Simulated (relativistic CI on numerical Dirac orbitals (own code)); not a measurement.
Energy levels of Lv27+

Calculated at this level of theory: Dirac-Coulomb-Breit CI, separate exchange-only KLI orbitals for each configuration, model QED (radiative potential, 1s self-energy scaled to tabulated hydrogen-like ionisation energies up to Z = 110 and extrapolated), unscaled Slater integrals (own radial code, finite nucleus).

Configurations in the expansion (outside the closed core [Xe] 4f14 5d10): 5f8 6s2 6p, 5f10 6s, 5f8 6s2 7s, 5f8 6s2 8s. The list is cut by size and lacks configurations that can hold low levels.

```tsv
No.	Configuration	Term	J	E (eV)	%	Next component (%)
41	5f8(3H) 6p	4I°	13/2	12.6824	17	16 2I°
42	5f8(3G) 6p	4H°	7/2	12.7141	16	13 2G°
43	5f8(3K) 6p	4I°	15/2	12.7236	23	19 2K°
44	5f10(1D) 6s	2D	3/2	12.7638	31	23 4F
45	5f8 6s2 6p	4H°	11/2	12.8787	18	16 4I°
46	5f10(5I) 6s	6I	17/2	12.9797	30	22 4K
47	5f8(3H) 6p	4G°	9/2	13.2073	18	17 4F°
48	5f8(5K) 6p	4L°	19/2	13.2262	28	19 2M°
49	5f8(3L) 6p	4K°	17/2	13.3373	26	19 2L°
50	5f8(3F) 6p	4G°	5/2	13.5029	16	11 4F°
51	5f8(5S) 6p	6P°	3/2	13.5803	19	18 6D°
52	5f10(5F) 6s	6F	11/2	13.7464	50	13 4H
53	5f8(3H) 6p	4G°	11/2	13.7925	19	16 2H°
54	5f8(3F) 6p	4F°	7/2	13.8544	16	12 6F°
55	5f8(3I) 6p	4I°	15/2	13.9271	19	17 4K°
56	5f8 6s2 6p	4D°	5/2	14.0854	14	13 4F°
57	5f10(5F) 6s	6F	7/2	14.2566	35	16 4D
58	5f8(3F) 6p	4F°	3/2	14.4373	29	22 2D°
59	5f8(3I) 6p	2I°	13/2	14.4660	20	18 4H°
60	5f10(5F) 6s	6F	9/2	14.6716	22	18 4G
61	5f10(5I) 6s	4I	13/2	14.7201	30	27 6G
62	5f10(3D) 6s	4D	1/2	14.7472	52	36 6F
63	5f10(3F) 6s	4F	5/2	14.8682	31	26 6S
64	5f8(7F) 6p	6D°	7/2	15.0134	18	15 8F°
65	5f8(3H) 6p	4I°	9/2	15.0469	22	20 2H°
66	5f10(5I) 6s	4I	15/2	15.0775	40	17 2L
67	5f10(3L) 6s	4L	19/2	15.1421	79	20 4M
68	5f8(3F) 6p	4G°	5/2	15.2234	16	13 6F°
69	5f8(3D) 6p	4F°	3/2	15.3747	22	13 4D°
70	5f8 6s2 6p	4G°	9/2	15.3853	13	13 2H°
```

Energies count from the lowest computed level; ° marks odd parity. Percentages are summed over parent terms; the parents shown are those of the largest component, closed shells are left out there.

The mean weight of the leading LS term, summed over parents, in these 30 levels is 26 %, and that of the leading jj configuration (from the same eigenvectors) 86 %, so jj coupling describes them better and the LS labels are nominal.

At this charge transitions that keep the count of f electrons are usually good to a few per cent. Terms inside the open d or f shell come out 10 to 20 % too wide with unscaled integrals. Levels that differ in their count of f electrons can be misplaced by several ten thousand cm⁻¹, since the correlation energy of f electrons is missing or only estimated; rates across such gaps can be off by orders of magnitude.

LS names give the leading component of a level, which can be under half, so a name can repeat, a term be missing and a line seem to break the LS rules.

Cost: the calculation behind this took 1.7 s on one thread (processor not recorded).
